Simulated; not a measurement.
Reactions of C2H4B2 (`BB1C=C1`).

Isolated molecules relaxed with PBE0-D4/def2-TZVP; ΔE leaves out vibrations. CCSD(T)/CBS is the MP2 limit (def2-TZVPP, def2-QZVPP) plus CCSD(T) − MP2 in def2-TZVPP, frozen cores. This one scheme is used for every species, atoms too. No spin–orbit coupling; open shells (•) take unrestricted orbitals. Spin–orbit coupling would lower the free atoms: a little for B, C. For Ga, Ge outer-core shells are correlated without core-valence functions, so the limit isn't a true one: a few kJ/mol of doubt a bond, and 10 to 20 or more in all where bonds break to atoms. Scalar relativity is left out up to krypton. One conformer a species, not always the lowest.

Problem. Order these by ΔE at CCSD(T)/CBS, lowest first. (Estimate.)
A. `BB1C=C1` + `[SH][GaH][Cl]` → `B[S][GaH][Cl]` + `B1C=C1`
B. `BB1C=C1` → 2 B• + 2 C• + 4 H•
C. `BB1C=C1` + `BN(C)C` → `CB1C=C1` + `BN(B)C`
D. `BB1C=C1` + `C=C=N` → `BN=C=C` + `B1C=C1`
E. `BB1C=C1` + H₂ → `B1C=C1` + BH₃
F. `BB1C=C1` + `BCC(C)O` → `BCC(B)O` + `CB1C=C1`
G. `BB1C=C1` + CH₃OH → `OCB1C=C1` + BH₃
H. `BB1C=C1` + `[CH3][GeH]([NH2])[F]` → `B[NH][GeH]([CH3])[F]` + `B1C=C1`

Solution. C (-1.62 eV), H (-1.37 eV), D (-1.19 eV), A (-0.82 eV), F (-0.14 eV), E (-0.05 eV), G (+0.19 eV), B (+33.07 eV).

Largest T1 diagnostic: 0.017, for `BN=C=C`.

Wall-clock times of runs on species here (2 to 14 atoms): PBE0-D4/def2-TZVPP single point (17 runs), 0.05 to 8 s each; PBE0-D4/def2-TZVP vibrational analysis (15 runs), 0.15 s to 6.6 min each. They ran on 2 to 4 threads of various AMD EPYC, Arm Neoverse and Intel Xeon processors (where recorded). Some hosts were shared with other jobs. The program was a development build.
